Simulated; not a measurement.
A geometry optimisation was started from the structure below. Si(Me)2(OMe)2, reference geometry (rough xTB geometry).

```xyz
19

C     -1.9417    -1.3935     0.6446
O     -0.6152    -0.9598     0.6986
Si     0.0783     0.3418    -0.0180
C     -0.6792     1.9878     0.5402
C      0.0056     0.1497    -1.9175
O      1.5962     0.3983     0.5568
C      2.5499    -0.6234     0.6224
H     -2.0123    -2.3165     1.2197
H     -2.2517    -1.5864    -0.3860
H     -2.6119    -0.6467     1.0766
H     -1.7143     2.0650     0.2234
H     -0.1462     2.8362     0.1266
H     -0.6553     2.0801     1.6210
H      0.4442    -0.7936    -2.2357
H      0.5476     0.9462    -2.4182
H     -1.0155     0.1730    -2.2884
H      3.4749    -0.1882     1.0032
H      2.2137    -1.4151     1.2955
H      2.7330    -1.0549    -0.3648
```
Charge 0, spin multiplicity 1.

What does the optimisation end at, by PBE/def2-SVP, restricted?

After 12 energy evaluations the energy has fallen by 5.08 kcal/mol and the intended bonds are there, in a shape that is tetrahedral. The end point (C1): minimum.

Final distances Si3–O2 1.689 Å, Si3–C4 1.874 Å, Si3–C5 1.885 Å, Si3–O6 1.676 Å; angles at Si3 105, 106, 110, 112, 112, 113°.

Another start of this set ends 1.66 kcal/mol lower at this level (tetrahedral; that end against this one: another conformation, C–O–Si–O torsions 63° against 55/174°; C2). Bonds are judged by distance (1.2 times the sum of covalent radii, 1.32 for bridging hydrogen, 1.5 where pieces are held stiffly; atoms across a flat four-ring of two O, N, S or halogen bridges, and doubly bridged s-block atoms, are not joined).
